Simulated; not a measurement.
Po3+, 81 electrons, occupied as [Hg] 7s1 (not the ground configuration).

All-electron calculation, scalar-relativistic Kohn-Sham, PBE, spin-polarised, spherical densities, finite nucleus; open shells are filled with parallel spins first (spin-orbit coupling, left out, can overturn this in heavy ions); Fermi nuclear charge, rms radius 5.5628 fm. Program: a radial shooting solver on a logarithmic mesh with Libxc functionals.

Energy parts (Ry):
| part | energy |
|---|---|
| total | -44366.1062 |
| kinetic | 50464.0740 |
| electron-nucleus | -110802.7499 |
| Hartree | 16775.9480 |
| exchange-correlation | -803.3783 |

Orbitals (lengths in bohr, moments of r in powers of bohr; <r^-3> diverges for s and p1/2):
| orbital | occ. | eigenvalue (Ry) | <r^-3> | <r^4> |
|---|---|---|---|---|
| 1s up | 1 | -6853.331 | - | 3.136e-07 |
| 1s down | 1 | -6853.330 | - | 3.136e-07 |
| 2s up | 1 | -1239.043 | - | 0.00004479 |
| 2s down | 1 | -1239.042 | - | 0.00004479 |
| 2p up | 3 | -1057.731 | 32570 | 0.00003776 |
| 2p down | 3 | -1057.730 | 32570 | 0.00003776 |
| 3s up | 1 | -302.5872 | - | 0.001599 |
| 3s down | 1 | -302.5868 | - | 0.001599 |
| 3p up | 3 | -250.9384 | 7625 | 0.001804 |
| 3p down | 3 | -250.9380 | 7625 | 0.001804 |
| 3d up | 5 | -199.7456 | 911.3 | 0.001386 |
| 3d down | 5 | -199.7452 | 911.3 | 0.001386 |
| 4s up | 1 | -72.25058 | - | 0.03432 |
| 4s down | 1 | -72.24990 | - | 0.03432 |
| 4p up | 3 | -55.32240 | 1901 | 0.04631 |
| 4p down | 3 | -55.32165 | 1901 | 0.04631 |
| 4d up | 5 | -36.18465 | 202.3 | 0.06124 |
| 4d down | 5 | -36.18378 | 202.3 | 0.06124 |
| 4f up | 7 | -15.17721 | 42.13 | 0.09130 |
| 4f down | 7 | -15.17627 | 42.13 | 0.09129 |
| 5s up | 1 | -15.06019 | - | 0.7665 |
| 5s down | 1 | -15.05858 | - | 0.7662 |
| 5p up | 3 | -10.23901 | 375.3 | 1.328 |
| 5p down | 3 | -10.23686 | 375.4 | 1.326 |
| 5d up | 5 | -4.85306 | 28.03 | 3.765 |
| 5d down | 5 | -4.84839 | 28.07 | 3.752 |
| 6s up | 1 | -3.43460 | - | 23.38 |
| 6s down | 1 | -3.42289 | - | 23.15 |
| 7s up | 1 | -1.40505 | - | 422.1 |

The highest occupied level is 7s up at -19.117 eV. Spin moment in Bohr magnetons: 1. The electron density at the nucleus is 3.488e+06 e/bohr^3 (large components only). The spin density at the nucleus is 110.5 e/bohr^3 (1s 0.3, 2s 0.1, 3s 0.0, 4s 0.0, 5s 0.0, 6s -1.0, 7s 111.0). The density falls to 0.001 e/bohr^3 at r = 4.71 bohr.

Timing: the run behind this needed 0.36 s (wall time) on one thread (processor not recorded).
